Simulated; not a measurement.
Charge is removed step by step from the 7s down level of Cm, starting from [Rn] 5f7 6d1 7s(up 1, down 1). Calculated with a radial shooting solver on a logarithmic mesh with Libxc functionals: scalar-relativistic Kohn-Sham, BLYP, spin-polarised, spherical densities, point nucleus; open shells are filled with parallel spins first (spin-orbit coupling, left out, can overturn this in heavy ions).

removed (e)	E - E(0) (eV)	eigenvalue (eV)
0	0.000	-3.986
0.25	1.146	-5.195
0.5	2.600	-6.452
0.75	4.374	-7.754

The mean slope of the eigenvalue, de/dn, is 5.02 eV per electron.

Run times: 4 timed runs behind this took 0.3 to 0.34 s of wall time each, on one thread (processor not recorded).
